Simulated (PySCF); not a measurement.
Ge(AsH2)(F)3 (AsF3GeH2), SMILES [F][Ge]([F])([F])[AsH2]. Atoms are numbered in the order given.

```xyz
7

F     -1.3758    -0.8003     1.3764
Ge    -0.7004     0.0011     0.0000
F     -1.3758    -0.8003    -1.3764
F     -1.4262     1.5720     0.0000
As     1.7145    -0.0545     0.0000
H      1.7182     1.0100    -1.0993
H      1.7182     1.0100     1.0993
```
Charge 0, spin multiplicity 1.

Geometry optimised at B3LYP-D3(BJ)/def2-SVP. The structure was generated by enumeration, and PubChem lists no compound with its InChIKey, so it may never have been made.

These are PBE/def2-TZVP (PySCF) values and carry that method's errors.

ESP charges are fitted to the potential on shells at 1.4 to 2.0 van der Waals radii. Atomic charges (e):

```json
[
 {"atom": "F1", "meta-Löwdin": "-0.46", "ESP fit": "-0.23", "IAO": "-0.48", "Löwdin": "-0.10", "Mulliken": "-0.31"},
 {"atom": "Ge2", "meta-Löwdin": "1.34", "ESP fit": "0.61", "IAO": "1.40", "Löwdin": "0.09", "Mulliken": "0.94"},
 {"atom": "F3", "meta-Löwdin": "-0.46", "ESP fit": "-0.23", "IAO": "-0.48", "Löwdin": "-0.10", "Mulliken": "-0.31"},
 {"atom": "F4", "meta-Löwdin": "-0.46", "ESP fit": "-0.26", "IAO": "-0.48", "Löwdin": "-0.10", "Mulliken": "-0.31"},
 {"atom": "As5", "meta-Löwdin": "-0.03", "ESP fit": "0.01", "IAO": "0.01", "Löwdin": "0.18", "Mulliken": "-0.21"},
 {"atom": "H6", "meta-Löwdin": "0.04", "ESP fit": "0.05", "IAO": "0.01", "Löwdin": "0.02", "Mulliken": "0.10"},
 {"atom": "H7", "meta-Löwdin": "0.04", "ESP fit": "0.05", "IAO": "0.01", "Löwdin": "0.02", "Mulliken": "0.10"}
]
```
